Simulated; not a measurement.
Reactions of ClFH5NO2Si2, SMILES `O[SiH](F)N[SiH](O)Cl`.

Computed with an electronic-structure code on PBE0-D4/def2-TZVP structures; ΔE is electronic, products minus reactants. CCSD(T)/CBS adds triple-zeta CCSD(T) − MP2 to the extrapolated MP2 energy (def2 sets, frozen cores). This one scheme is used for every species. DFT in def2-TZVPP. For Br, Ge outer-core shells are correlated without core-valence functions, which leaves a few kJ/mol of doubt a bond. Scalar relativity is left out up to krypton. Each species was taken in one conformer, which may not be the lowest.

```json
{"reaction": "`O[Si@H](F)N[Si@H](O)Cl` → `N[SiH](O)F` + `O[Si]Cl`", "r2SCAN-D4 (kJ/mol)": "229", "PBE0-D4 (kJ/mol)": "221", "CCSD(T)/CBS(def2) (kJ/mol)": "220"}
{"reaction": "`O[Si@H](F)N[Si@H](O)Cl` + `[SH][GeH3]` → `O[SiH](F)[S][GeH3]` + `N[SiH](O)Cl`", "r2SCAN-D4 (kJ/mol)": "13", "PBE0-D4 (kJ/mol)": "10", "CCSD(T)/CBS(def2) (kJ/mol)": "15"}
{"reaction": "`O[Si@H](F)N[Si@H](O)Cl` + `CO[Si](O)(F)F` → `CO[SiH](O)Cl` + `O[SiH](F)N[Si](O)(F)F`", "r2SCAN-D4 (kJ/mol)": "-1", "PBE0-D4 (kJ/mol)": "0", "CCSD(T)/CBS(def2) (kJ/mol)": "1"}
{"reaction": "`O[Si@H](F)N[Si@H](O)Cl` + HBr → `O[SiH](Cl)Br` + `N[SiH](O)F`", "r2SCAN-D4 (kJ/mol)": "-16", "PBE0-D4 (kJ/mol)": "-18", "CCSD(T)/CBS(def2) (kJ/mol)": "-15"}
{"reaction": "`O[Si@H](F)N[Si@H](O)Cl` + `O[SiH](O)O` → `O[SiH](O)O[SiH](O)F` + `N[SiH](O)Cl`", "r2SCAN-D4 (kJ/mol)": "-52", "PBE0-D4 (kJ/mol)": "-48", "CCSD(T)/CBS(def2) (kJ/mol)": "-53"}
{"reaction": "`O[Si@H](F)N[Si@H](O)Cl` + `O[SiH2][SiH](O)Cl` → `O[Si@H](Cl)[Si@@H](O)F` + `O[SiH2]N[SiH](O)Cl`", "r2SCAN-D4 (kJ/mol)": "21", "PBE0-D4 (kJ/mol)": "22", "CCSD(T)/CBS(def2) (kJ/mol)": "21"}
{"reaction": "`O[Si@H](F)N[Si@H](O)Cl` + `C[SiH](O)Cl` → `O[Si@H](Cl)C[Si@H](O)Cl` + `N[SiH](O)F`", "r2SCAN-D4 (kJ/mol)": "61", "PBE0-D4 (kJ/mol)": "57", "CCSD(T)/CBS(def2) (kJ/mol)": "61"}
{"reaction": "`O[Si@H](F)N[Si@H](O)Cl` + `N[SiH](O)Cl` → `O[Si@@H](Cl)N[Si@@H](O)Cl` + `N[SiH](O)F`", "r2SCAN-D4 (kJ/mol)": "4", "PBE0-D4 (kJ/mol)": "4", "CCSD(T)/CBS(def2) (kJ/mol)": "4"}
{"reaction": "`O[Si@H](F)N[Si@H](O)Cl` → `N[SiH](O)Cl` + `O[Si]F`", "r2SCAN-D4 (kJ/mol)": "238", "PBE0-D4 (kJ/mol)": "228", "CCSD(T)/CBS(def2) (kJ/mol)": "226"}
{"reaction": "`O[Si@H](F)N[Si@H](O)Cl` + CH₃OH → `CO[SiH](O)F` + `N[SiH](O)Cl`", "r2SCAN-D4 (kJ/mol)": "-34", "PBE0-D4 (kJ/mol)": "-29", "CCSD(T)/CBS(def2) (kJ/mol)": "-33"}
```

Largest T1 diagnostic: 0.015, for `O[Si]F`.

Wall times of runs on species here (2 to 13 atoms): PBE0-D4/def2-TZVPP single point (22 runs), 0.5 to 14 s each on 2 to 4 threads, plus one NVIDIA H100 GPU for 6 of the runs; r2SCAN-D4/def2-TZVPP single point (22 runs), 1.1 to 9.5 s each on 2 to 4 threads, plus one NVIDIA H100 GPU for 6 of the runs; CCSD(T)/def2-TZVPP single point (22 runs), 0.89 s to 6.8 min each on 2 to 4 threads, plus one NVIDIA H100 GPU for 8 of the runs; PBE0-D4/def2-TZVP relaxation (22 runs), 2.5 to 85 s each on 2 to 4 threads, plus one NVIDIA H100 GPU for 7 of the runs; PBE0-D4/def2-TZVP vibrational analysis (14 runs), 3.5 s to 3.6 min each on 2 to 4 threads. They ran on various AMD EPYC, Arm Neoverse and Intel Xeon processors (where recorded). Some hosts and some GPUs were shared, and the program was a development build.
